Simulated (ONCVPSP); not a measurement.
What one change does to a pseudopotential (At, ONCV)

* Element: astatine (At)
* Generator: ONCVPSP 4.0.1
* Type: optimised norm-conserving Vanderbilt (ONCV)
* Functional: LDA (Perdew-Zunger)
* Relativity: scalar-relativistic
* Frozen core: [Xe] 4f14
* Valence charge: 17
* Reference configuration: 5d10 6s2 6p5
* Partial waves: 6s: rc 1.60 bohr, ncon 3, nbas 6, qcut 3.2 1/bohr, 1 projector; 6p: rc 2.10 bohr, ncon 4, nbas 8, qcut 3.6 1/bohr, 1 projector; 5d: rc 1.50 bohr, ncon 4, nbas 9, qcut 11.1 1/bohr, 2 projectors, debl 3.5 Ha; f scattering state at 0.32 Ha: rc 1.55 bohr, ncon 4, nbas 9, qcut 6.7 1/bohr, 2 projectors, debl 1.8 Ha
* Local potential: polynomial inside 1.20 bohr (lpopt 5, dvloc0 0 Ha)
* Core correction: polynomial model core, fcfact 0.65

Change: local potential polynomial inside 1.05 bohr (lpopt 5, dvloc0 3 Ha).

Cutoffs: the cutoffs (Ha) at which the residual kinetic energy of the hardest occupied pseudo-wave falls to 1 and 0.1 mHa per electron; they do not see the model core or the augmentation charge, which bear on the density cutoff. Errors are all-electron minus pseudo energies relative to the spin-unpolarised reference configuration.

Task: What does the change do?

Result: The potential gets neither clearly harder nor softer (32 Ha and 38 Ha → 32 Ha and 38 Ha); both files keep a bound ghost (p, s); of the 4 tests that both files solve, the error grows in 0 and shrinks in 4 by more than 15 % and 0.3 meV (median size 4.8 → 2.3 meV).

```tsv
quantity	base	changed
cutoff, loose	32 Ha	32 Ha
cutoff, tight	38 Ha	38 Ha
bound ghosts	s, p	s, p
GHOST(+) flags under 300 eV	none	none
error for 5d10 6s2 6p4, meV [ΔE 10.69 eV]	-3.2	-2.6
error for 5d10 6s2 6p3, meV [ΔE 29.65 eV]	-4.9	-2.1
error for 5d10 6s2 6p2, meV [ΔE 57.61 eV]	-4.7	+1.7
error for 5d9 6s2 6p5, meV [ΔE 46.51 eV]	-179	-148
s: phases at 1.62 bohr within 0.05 rad from the reference energy up to (Ha; the scan ends near 5)	0.8	0.4
p: phases at 2.13 bohr within 0.05 rad from the reference energy up to (Ha; the scan ends near 5)	1.9	1.7
d: phases at 1.53 bohr within 0.05 rad from the reference energy up to (Ha; the scan ends near 5)	to the end of the scan	to the end of the scan
f: phases at 1.57 bohr within 0.05 rad from the reference energy up to (Ha; the scan ends near 5)	to the end of the scan	to the end of the scan
rms error of d²Exc/dni dnj with the model core, mHa	0.54	0.54
```

 A true bound ghost makes a file unfit for plane-wave use even where its test errors are small: the radial tests pick states by their node count and pass the ghost by.

Of two timed runs behind this, the shorter needed 5.7 s of wall time and the longer 6.2 s, on one thread (processor not recorded).
